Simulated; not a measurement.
## Nudged elastic band run: Cl₃H₂NSn

Input file:

```yaml
crystal:
  periodic: [false, false, false]
  atoms:
    - { symbol: Sn, position_ang: [-0.375581, 0.357899, 0.360723] }
    - { symbol: Cl, position_ang: [-2.340172, 0.685811, -0.877294] }
    - { symbol: "N", position_ang: [0.70602, -1.090673, -0.561271] }
    - { symbol: H, position_ang: [0.48609, -1.114396, -1.559054] }
    - { symbol: Cl, position_ang: [0.76773, 2.406317, 0.570382] }
    - { symbol: Cl, position_ang: [-0.954972, -0.311207, 2.527168] }
    - { symbol: H, position_ang: [1.710884, -0.933749, -0.460655] }
basis:
  gaussian: { orbitals: def2-SVP }
hamiltonian:
  xc: b3lyp
  dispersion: d4
neb:
  order_check: false
  images: 5
  f_tol: 0.03
  max_iterations: 60
  final_atoms:
    - { symbol: Sn, position_ang: [-0.36955067, 0.35415016, 0.37380552] }
    - { symbol: Cl, position_ang: [-2.30229318, 0.72507481, -0.91000336] }
    - { symbol: "N", position_ang: [0.79121261, -1.05915986, -0.5075249] }
    - { symbol: H, position_ang: [0.38208776, -1.35508426, -1.39638731] }
    - { symbol: Cl, position_ang: [0.82859332, 2.35922224, 0.63521189] }
    - { symbol: Cl, position_ang: [-1.0557459, -0.33326366, 2.50253524] }
    - { symbol: H, position_ang: [1.72569507, -0.69093743, -0.69763808] }
  initial_path:
    images:
      - { positions_ang: [[-0.375581, 0.357899, 0.360723], [-2.340172, 0.685811, -0.877294], [0.70602, -1.090673, -0.561271], [0.48609, -1.114396, -1.559054], [0.76773, 2.406317, 0.570382], [-0.954972, -0.311207, 2.527168], [1.710884, -0.933749, -0.460655]] }
      - { positions_ang: [[-0.25421187, 0.37447853, 0.46818807], [-2.15457998, 0.46214857, -1.07500169], [0.71903635, -1.08824285, -0.5348088], [0.21829077, -1.05548576, -1.46596514], [0.81349968, 2.45335112, 0.69316391], [-1.00026797, -0.26462989, 2.56214187], [1.65823203, -0.88161771, -0.64771922]] }
      - { positions_ang: [[-0.13284274, 0.39105806, 0.57565314], [-1.96898796, 0.23848614, -1.27270939], [0.73205269, -1.08581271, -0.5083466], [-0.04950845, -0.99657552, -1.37287627], [0.85926936, 2.50038524, 0.81594581], [-1.04556395, -0.21805278, 2.59711573], [1.60558005, -0.82948643, -0.83478343]] }
      - { positions_ang: [[-0.01147362, 0.40763759, 0.68311822], [-1.78339595, 0.01482371, -1.47041708], [0.74506904, -1.08338256, -0.48188439], [-0.31730768, -0.93766529, -1.27978741], [0.90503904, 2.54741936, 0.93872772], [-1.09085992, -0.17147568, 2.6320896], [1.55292808, -0.77735514, -1.02184765]] }
      - { positions_ang: [[-0.13083264, 0.38980845, 0.58001398], [-1.95636169, 0.25157408, -1.28361251], [0.76045023, -1.07530833, -0.49043123], [-0.08417587, -1.07680494, -1.31865404], [0.87955714, 2.48468698, 0.83755578], [-1.07915525, -0.225405, 2.58890481], [1.61051707, -0.74854924, -0.91377779]] }
      - { positions_ang: [[-0.25019166, 0.37197931, 0.47690975], [-2.12932743, 0.48832444, -1.09680794], [0.77583142, -1.06723409, -0.49897806], [0.14895594, -1.2159446, -1.35752068], [0.85407523, 2.42195461, 0.73638384], [-1.06745057, -0.27933433, 2.54572002], [1.66810607, -0.71974333, -0.80570794]] }
      - { positions_ang: [[-0.36955067, 0.35415016, 0.37380552], [-2.30229318, 0.72507481, -0.91000336], [0.79121261, -1.05915986, -0.5075249], [0.38208776, -1.35508426, -1.39638731], [0.82859332, 2.35922224, 0.63521189], [-1.0557459, -0.33326366, 2.50253524], [1.72569507, -0.69093743, -0.69763808]] }
```

Run as:

```bash
$ dft run input.yaml --threads 2 --pin off --max-ram 3072MiB --backend cpu --events-out ev --progress --plain --runs-dir out
```

Output, in part (warnings, iteration lines, the closing report on the highest movable image, with atoms numbered from 0):

```
NEB end point (image 0): max|allowed force component| = 1.945e-2 eV/Å (the criterion of neb.relax_end_points is 1.000e-2)
NEB end point (image 6): max|allowed force component| = 4.900e-3 eV/Å (the criterion of neb.relax_end_points is 1.000e-2)
NEB iter   1: max|band force component| = 4.644e0 eV/Å  barrier→ = 2.2872 eV  barrier← = 2.2858 eV  Δτ_max = 0.2000 Å  (194 SCF iters)
NEB iter   2: max|band force component| = 3.185e0 eV/Å  barrier→ = 1.4516 eV  barrier← = 1.4502 eV  Δτ_max = 0.1849 Å  (147 SCF iters)
NEB iter   3: max|band force component| = 1.605e0 eV/Å  barrier→ = 1.0673 eV  barrier← = 1.0659 eV  Δτ_max = 0.1368 Å  (152 SCF iters)
NEB iter   4: max|band force component| = 1.091e0 eV/Å  barrier→ = 0.7619 eV  barrier← = 0.7605 eV  Δτ_max = 0.1029 Å  (150 SCF iters)
NEB iter   5: max|band force component| = 6.382e-1 eV/Å  barrier→ = 0.5759 eV  barrier← = 0.5745 eV  Δτ_max = 0.1967 Å  (151 SCF iters)
NEB iter   6: max|band force component| = 8.297e-1 eV/Å  barrier→ = 0.2948 eV  barrier← = 0.2934 eV  Δτ_max = 0.1903 Å  (147 SCF iters)
NEB iter   7: max|band force component| = 3.856e-1 eV/Å  barrier→ = 0.1258 eV  barrier← = 0.1244 eV  CI = image 3  Δτ_max = 0.1789 Å  (148 SCF iters)
NEB iter   8: max|band force component| = 7.903e-1 eV/Å  barrier→ = 0.1100 eV  barrier← = 0.1086 eV  CI = image 3  Δτ_max = 0.0907 Å  (147 SCF iters)
NEB iter   9: max|band force component| = 3.980e-1 eV/Å  barrier→ = 0.0522 eV  barrier← = 0.0508 eV  CI = image 3  Δτ_max = 0.1415 Å  (151 SCF iters)
NEB iter  10: max|band force component| = 2.179e-1 eV/Å  barrier→ = 0.0156 eV  barrier← = 0.0142 eV  CI = image 3  Δτ_max = 0.1512 Å  (150 SCF iters)
NEB iter  11: max|band force component| = 3.057e-1 eV/Å  barrier→ = 0.0046 eV  barrier← = 0.0032 eV  CI = image 3  Δτ_max = 0.0390 Å  (148 SCF iters)
NEB iter  12: max|band force component| = 8.520e-2 eV/Å  barrier→ = 0.0014 eV  barrier← = -0.0000 eV  CI = image 3  Δτ_max = 0.0251 Å  (142 SCF iters)
NEB iter  13: max|band force component| = 1.611e-1 eV/Å  barrier→ = 0.0012 eV  barrier← = -0.0001 eV  CI = image 5  Δτ_max = 0.0618 Å  (133 SCF iters)
NEB iter  14: max|band force component| = 5.992e-2 eV/Å  barrier→ = 0.0013 eV  barrier← = -0.0001 eV  CI = image 5  Δτ_max = 0.0147 Å  (153 SCF iters)
NEB iter  15: max|band force component| = 2.878e-2 eV/Å  barrier→ = 0.0013 eV  barrier← = -0.0001 eV  CI = image 5  Δτ_max = 0.0000 Å  (260 SCF iters)
Total energy: -44916.08249740 eV, -1650.6355865654 hartree
Atom 0 at    -0.368973     0.356847     0.372317 Å, force    -0.000754     0.001021     0.001752 eV/Å
Atom 1 at    -2.303137     0.724255    -0.908986 Å, force    -0.001005     0.000218    -0.001049 eV/Å
Atom 2 at     0.775153    -1.069006    -0.510271 Å, force     0.001254    -0.002640    -0.001692 eV/Å
Atom 3 at     0.383561    -1.328977    -1.417992 Å, force    -0.000006     0.001397     0.000440 eV/Å
Atom 4 at     0.833236     2.361805     0.620241 Å, force    -0.000166     0.000651    -0.000114 eV/Å
Atom 5 at    -1.046080    -0.317464     2.508061 Å, force     0.000441     0.000025     0.000300 eV/Å
Atom 6 at     1.726240    -0.727457    -0.663371 Å, force     0.000236    -0.000673     0.000365 eV/Å
Dipole moment:     0.321015    -0.192877    -0.405535 e Å
```

The run converged. The highest image is an end point: on this band no image between the ends rises above it.

Final band:

```tsv
image	path coordinate (Å)	energy (eV)
0	0.00	0.000
1	0.09	0.000
2	0.18	0.001
3	0.26	0.001
4	0.35	0.001
5	0.44	0.001
6	0.50	0.001
```

Time of the run: 3.6 min on 2 threads of Intel(R) Xeon(R) 6975P-C (Granite Rapids), on a shared host, peak memory 0.28 GiB.
